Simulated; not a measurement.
A set of 12 reactions (redistribution), with CCSD(T)/CBS values in kJ/mol:

| reaction | ΔE |
| --- | --- |
| `C[SiH](Cl)[SnH3]` + `[OH][Sn][Br]` → `C[SiH](O)[SnH3]` + `[Cl][Sn][Br]` | -51.8 |
| `O[SiH](F)[AlH2]` + `CSB(O)CF` → `O[SiH]([AlH2])CF` + `CSB(O)F` | 29.0 |
| `O[SiH2][AlH][SiH3]` + `CBC(F)S` → `F[CH](S)[AlH][SiH3]` + `CB[SiH2]O` | 26.5 |
| `BC[SiH2]CC` + `F[SiH2]P` → `CC[SiH2]P` + `BC[SiH2]F` | -6.6 |
| `[OH][Sn][O][SiH3]` + `CC([SiH3])BCl` → `[SiH3]C([SiH3])BCl` + `C[O][Sn][OH]` | 140.9 |
| `[Br][Al]([Br])[Br]` + `[NH2][GeH2][F]` → `[NH2][Al]([Br])[Br]` + `[F][GeH2][Br]` | 2.2 |
| `O[CH2][AlH][Cl]` + `O=C=[N][SnH2][Cl]` → `O=C=[N][AlH][Cl]` + `O[CH2][SnH2][Cl]` | -90.2 |
| `O[SiH2][AlH][SiH3]` + `C=[N][Al]1[O][C]1=C` → `C=N[SiH2][AlH][SiH3]` + `C=[C]1[O][Al]1[OH]` | -25.2 |
| `C[Si](C)([SiH3])Cl` + `O[SiH2][SiH2]F` → `C[Si](O)([SiH3])Cl` + `C[SiH2][SiH2]F` | -16.2 |
| `FBC(F)Cl` + `OC(F)[SiH3]` → `OBC(F)Cl` + `FC(F)[SiH3]` | -1.9 |
| `N[SiH](O)[Si](N)(F)F` + `N[SiH2]S[SiH](N)Cl` → `N[SiH2]S[Si](N)(F)F` + `N[Si@H](Cl)[Si@@H](N)O` | -11.7 |
| `NBO[SiH3]` + `[F][Hf]([Cl])([Cl])[Cl]` → `[SiH3]OBCl` + `[NH2][Hf]([F])([Cl])[Cl]` | 107.9 |

Program: an electronic-structure code. Geometries: PBE0-D4/def2-TZVP. ΔE: electronic, gas phase. CCSD(T)/CBS is the MP2 limit (def2-TZVPP, def2-QZVPP) plus CCSD(T) − MP2 in def2-TZVPP, frozen cores. This one scheme is used for every species. Functionals use def2-TZVPP. def2 core potentials past Kr. For Br, Ge, Hf, Sn outer-core shells are correlated without core-valence functions, which leaves a few kJ/mol of doubt a bond. Scalar relativity is left out up to krypton. Each species was taken in one conformer, which may not be the lowest. Close contacts that the SMILES don't draw, and that count in the energies: S···B 2.17 Å in `CBC(F)S`; Al···S 2.55 Å in `F[CH](S)[AlH][SiH3]`.

Give the mean, mean absolute and largest difference (level minus CCSD(T)/CBS, kJ/mol) for: PBE-D4, r2SCAN-D4, PBE0-D4, ωB97X-V, ωB97M-V, PBE, r2SCAN, PBE0, HF/def2-TZVPP, CCSD/def2-TZVPP, CCSD(T)/def2-TZVPP, HF/def2-QZVPP, HF/CBS(def2), MP2/CBS(def2). (Best estimate.)

The program gave:
| level | mean | mean absolute | largest |
| --- | --- | --- | --- |
| PBE-D4 | -1.6 | 5.1 | -17.7 |
| r2SCAN-D4 | -1.8 | 3.3 | -8.0 |
| PBE0-D4 | -1.3 | 3.9 | -10.9 |
| ωB97X-V | -1.0 | 2.0 | -5.7 |
| ωB97M-V | -1.3 | 2.5 | -6.6 |
| PBE | -1.7 | 5.1 | -16.6 |
| r2SCAN | -1.8 | 3.5 | -8.0 |
| PBE0 | -1.4 | 4.4 | -9.8 |
| HF/def2-TZVPP | -1.2 | 7.7 | -18.7 |
| CCSD/def2-TZVPP | -1.0 | 1.6 | -3.9 |
| CCSD(T)/def2-TZVPP | -0.8 | 1.5 | -3.3 |
| HF/def2-QZVPP | -0.9 | 7.9 | -18.5 |
| HF/CBS(def2) | -0.8 | 7.9 | -18.5 |
| MP2/CBS(def2) | 1.0 | 2.0 | 5.2 |

The largest T1 diagnostic in the set is 0.017, for `C[O][Sn][OH]` (customary mark 0.02).

CCSD(T)/CBS is a level of theory with its own doubt, and the functionals carry their triple-zeta basis error, so these figures describe this set and don't rank the functionals.

Wall times of runs on species here (3 to 16 atoms): PBE-D4/def2-TZVPP single point (47 runs), 0.8 to 11 s each on 2 to 4 threads, plus one NVIDIA H100 GPU for 5 of the runs; r2SCAN-D4/def2-TZVPP single point (47 runs), 1.4 to 15 s each on 2 to 4 threads, plus one NVIDIA H100 GPU for 5 of the runs; wB97X-V/def2-TZVPP single point (47 runs), 2.1 to 28 s each on 2 to 4 threads, plus one NVIDIA H100 GPU for 5 of the runs; CCSD(T)/def2-QZVPP single point (4 runs), 8 to 28 s each on one NVIDIA H100 GPU, with 2 threads; PBE0-D4/def2-TZVP relaxation (47 runs), 9 s to 4 min each on 2 to 4 threads, plus one NVIDIA H100 GPU for 5 of the runs; PBE0-D4/def2-TZVP vibrational analysis (31 runs), 18 s to 3.6 min each on 2 to 4 threads. They ran on various AMD EPYC, Arm Neoverse and Intel Xeon processors (where recorded). Some hosts and some GPUs were shared, so the times are rough. The program was a development build.
